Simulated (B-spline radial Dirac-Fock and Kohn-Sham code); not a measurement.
## Dipole and non-dipole photoemission parameters of Rn 5s

System: atomic radon in the configuration [Xe] 4f14 5d10 6s2 6p6; threshold 214.0 eV (tabulated edge). Level of theory: Dirac-Hartree-Slater photoionisation with a Latter tail; cross sections with all multipoles, angular parameters from the dipole term and its interference with E2; a B-spline atomic structure program.

For linearly polarised light dσ/dΩ = σ/(4π) [1 + β P₂(cos θ) + (δ + γ cos²θ) sin θ cos φ], with θ from the polarisation vector and φ the angle between the beam and the projection of the electron momentum on the plane normal to the polarisation.

| hν (eV) | σ (kb) | β | γ |
| --- | --- | --- | --- |
| 517 | 34.5 | 1.524 | 0.434 |
| 707 | 24.1 | 1.643 | 0.533 |
| 961 | 15.9 | 1.711 | 0.573 |
| 1000 | 15.1 | 1.719 | 0.575 |
| 1070 | 13.7 | 1.731 | 0.577 |
| 1140 | 12.6 | 1.742 | 0.577 |
| 1150 | 12.4 | 1.743 | 0.577 |
| 1160 | 12.3 | 1.745 | 0.577 |
| 1450 | 8.91 | 1.777 | 0.567 |
| 1590 | 7.75 | 1.788 | 0.556 |
| 1910 | ? | ? | ? |
| 2000 | 5.42 | 1.810 | 0.507 |
| 2040 | 5.25 | 1.812 | 0.501 |
| 3520 | 2.17 | 1.853 | 0.296 |
| 3830 | 1.88 | 1.858 | 0.254 |
| 4550 | 1.40 | 1.867 | 0.166 |
| 5414.7 | 1.03 | 1.875 | 0.075 |
| 6360 | 0.776 | 1.882 | -0.006 |
| 8047.8 | 0.505 | 1.890 | -0.108 |
| 9251.7 | 0.389 | 1.894 | -0.153 |
| 12000 | 0.236 | 1.900 | -0.188 |

**Question.** Give the values at 1910 eV.

**Answer.** σ = 5.82 kb, β = 1.806, γ = 0.518. For an s subshell δ is negligible.

Values without a named source are computed, but for edge energies of neutral atoms, which are taken from tables.
